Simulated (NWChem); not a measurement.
```
        SMILES   formula  geometry optimised at
-  -----------  --------  ---------------------
A   CC(F)(F)Cl  C2H3ClF2          PBE0/def2-SVP
B  CC(C)(C)C#N     C5H9N          PBE0/def2-SVP
C   Cl[SiH2]Cl   SiH2Cl2          PBE0/def2-SVP
D  FC(Br)(Br)F    CBr2F2          PBE0/def2-SVP
```

Question: Rank by dipole moment, lowest first, as NWChem gives it at B3LYP/6-31G*.

Answer: D (0.17 D), C (1.62 D), A (2.08 D), B (3.92 D)
